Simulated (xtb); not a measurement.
C2H6BF3O, charge +1, doublet, at the geometry of the source list (a state made from the parent by changing its charge; the spin is typed, not shown lowest). Base run: xtb 6.7.1 with GFN2-xTB.

Geometry (Å):
```xyz
13

B     -0.8449    -0.5693     1.1951
F     -0.1264     0.2290     2.0115
F     -0.5943    -1.8764     1.3296
F     -2.1321    -0.2254     1.0798
C      1.1139    -0.6805    -0.5494
O     -0.2159    -0.2041    -0.3692
C     -0.3468     1.1818    -0.6698
H      1.8081    -0.1681     0.1221
H      1.1074    -1.7447    -0.3230
H      1.4088    -0.5209    -1.5883
H     -0.1049     1.3404    -1.7224
H      0.3100     1.7840    -0.0364
H     -1.3829     1.4543    -0.4796
```
Charge +1, spin multiplicity 2.
All else is at xtb's defaults.
Base energy -26.41252 Eh.

The base run was repeated with changes; each row names its change, and settings that it needs were set with it.

| change | ΔE vs base (mEh) | G_solv (kcal/mol) | SCF cycles |
|---|---|---|---|
| base | 0.000 | - | 18 |
| alpb = acetone | -96.837 | -64.93 | 12 |
| alpb = ch2cl2 | -93.064 | -61.83 | 12 |
| acc = 0.0001 | 0.000 | - | 25 |
| etemp = 5000 | -30.366 | - | 12 |

ALPB and GBSA are two models with their own fitted parameters for each solvent, which aren't always the measured dielectric constant.
